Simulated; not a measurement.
Reactions of `O=CN=C[SiH3]`.

Program: an electronic-structure code. Geometries: PBE0-D4/def2-TZVP. ΔE: electronic, gas phase. CBS: MP2 limit from def2 TZ/QZ plus the TZ coupled-cluster correction, frozen cores. This one scheme is used for every species, atoms too. Double bonds are as drawn, so ΔE can hold a change between cis and trans. DFT in def2-TZVPP. Open shells (•) are unrestricted, without spin–orbit coupling. Spin–orbit coupling would lower the free atoms: a little for C, O, Si. def2 core potentials past Kr. Bonds to In are less sure, by a few kJ/mol each and by 10 to 20 or more in all where they break to atoms, as the def2 sets lack core-valence functions. One conformer a species, not always the lowest.

| reaction | CCSD(T)/CBS(def2) (eV) |
| --- | --- |
| `O=C/N=C\[SiH3]` → `CO[SiH2]C#N` | ? |
| `O=C/N=C\[SiH3]` → `C1=NCO[SiH2]1` | -1.54 |
| `O=C/N=C\[SiH3]` + `[SiH3]CS` → `O=C[SiH2]CS` + `N=C[SiH3]` | 0.23 |
| `O=C/N=C\[SiH3]` + `N[SiH2]N` → `N[SiH](N)[SiH3]` + `C=NC=O` | ? |
| `O=C/N=C\[SiH3]` + `O[SiH](Cl)Cl` → `[SiH3]O[SiH](Cl)Cl` + `C=NC=O` | ? |
| `O=C/N=C\[SiH3]` → 2 C• + 5 H• + N• + O• + Si• | 39.36 |
| `O=C/N=C\[SiH3]` → `[SiH3]C1=NCO1` | 0.63 |
| `O=C/N=C\[SiH3]` + `C[O][In]([OH])[OH]` → `C[O][In]([OH])[O][SiH3]` + `C=NC=O` | -1.18 |
| `O=C/N=C\[SiH3]` + `C#CO` → `C#COC=O` + `N=C[SiH3]` | -0.02 |
| `O=C/N=C\[SiH3]` → `NC1=C[SiH2]O1` | -1.30 |

Fill in the missing values. (An estimate is asked.)

Computed: `O=C/N=C\[SiH3]` → `CO[SiH2]C#N`: -2.00 eV; `O=C/N=C\[SiH3]` + `N[SiH2]N` → `N[SiH](N)[SiH3]` + `C=NC=O`: -0.03 eV; `O=C/N=C\[SiH3]` + `O[SiH](Cl)Cl` → `[SiH3]O[SiH](Cl)Cl` + `C=NC=O`: -1.19 eV.

Largest T1 diagnostic: 0.017, for `C[O][In]([OH])[OH]`.

Wall-clock times of runs on species here (5 to 13 atoms): PBE0-D4/def2-TZVPP single point (17 runs), 0.45 to 12 s each; PBE0-D4/def2-TZVP vibrational analysis (10 runs), 10 s to 3.2 min each. They ran on 2 to 4 threads of various AMD EPYC and Arm Neoverse processors (where recorded). Some hosts were shared, so the times are rough. The program was a development build.
